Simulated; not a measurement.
Polarisabilities and homonuclear dispersion coefficients (atomic units). Method: scalar-relativistic Kohn-Sham, LB94 model potential, spin-polarised, spherical densities, finite nucleus; open shells are filled with parallel spins first (spin-orbit coupling, left out, can overturn this in heavy ions); Fermi nuclear charge, rms radius of each element as measured or else 0.836 A^(1/3) + 0.57 fm; computed with a radial shooting solver on a logarithmic mesh with Libxc functionals. Response by self-consistent Sternheimer equations with the Hartree and adiabatic LDA kernel, the relativistic mass of each level held fixed and spin-orbit coupling left out. For heavy and open-shell atoms this level of theory can miss by tens of per cent. "Uncoupled" leaves out the induced potential. Quadrupole and octupole values are given only where no p, d or f shell is open.

| species | configuration | alpha1 (bohr^3) | alpha1, uncoupled | alpha2 (bohr^5) | alpha3 (bohr^7) | C6 | C8 | recommended alpha1 |
|---|---|---|---|---|---|---|---|---|
| Ga+ | [Ar] 3d10 4s2 | 14.39 | 25.24 | 56.84 | 418.3 | 67.11 | 1579 | - |
| Ga | [Ar] 3d10 4s2 4p1 | 42.20 | 58.93 | - | - | 313.6 | - | 50 +/- 3 |
| Fr | [Rn] 7s1 | 190.0 | 237.7 | 5777 | 139200 | 2651 | 368000 | 317.8 +/- 2.4 |
| Kr+ | [Ar] 3d10 4s2 4p5 | 10.65 | 16.61 | - | - | 65.19 | - | - |
| Li | [He] 2s1 | 149.9 | 173.1 | 1756 | 45720 | 1188 | 92490 | 164.113 +/- 0.0005 |
| Er2+ | [Xe] 4f12 | 7.256 | 16.55 | - | - | 38.09 | - | - |
| Au | [Xe] 4f14 5d10 6s1 | 27.84 | 52.50 | 239.7 | 2556 | 247.2 | 8311 | 36 +/- 3 |
| V+ | [Ar] 3d4 | 11.97 | 14.62 | - | - | 44.53 | - | - |
| Ti | [Ar] 3d2 4s2 | 80.78 | 148.0 | - | - | 829.7 | - | 87 +/- 10 |

Recommended values: Schwerdtfeger and Nagle, table of static dipole polarisabilities (2023 update), measured or computed.

Run times: 9 timed runs behind this needed 0.25 to 5.8 s of wall time each (median 1.7 s), on one thread (processor not recorded).
